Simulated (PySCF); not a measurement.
C6H17N2Si, SMILES C([N][SiH2]N(CC)CC)C (connectivity only; charge and spin as stated), charge -1, multiplicity 1.

Geometry: B3LYP-D3(BJ)/def2-SVPD. The spin state was assumed, not searched. The isomer is the one that the SMILES or the coordinates give; other isomers of the formula were not compared. Other conformers were not sampled.

Two levels are set side by side: PBE/def2-SVPD (PySCF) and CAM-B3LYP/def2-SVPD (PySCF). Same geometry, gas phase. Differences are taken from unrounded values.

| quantity | CAM-B3LYP |
|---|---|
| orbital gap (eV) | 6.17 |
| highest occupied level (eV) | -1.82 |
| lowest empty level (eV) | 4.36 |

### Question
What does PBE give, and how far is it from CAM-B3LYP? (Estimate from the structure and the level; the computed values follow.)

### Answer

| quantity | PBE | PBE minus CAM-B3LYP |
|---|---|---|
| orbital gap (eV) | 2.57 | -3.60 |
| highest occupied level (eV) | 0.51 | 2.33 |
| lowest empty level (eV) | 3.08 | -1.28 |

Without exact exchange PBE keeps part of each electron's self-repulsion, which lifts occupied levels and narrows the gap. Differences between two approximate levels are no errors against the true value.

Rough cost on one machine, each run with all the roots and properties that it gave: CAM-B3LYP against PBE within a factor of 2.
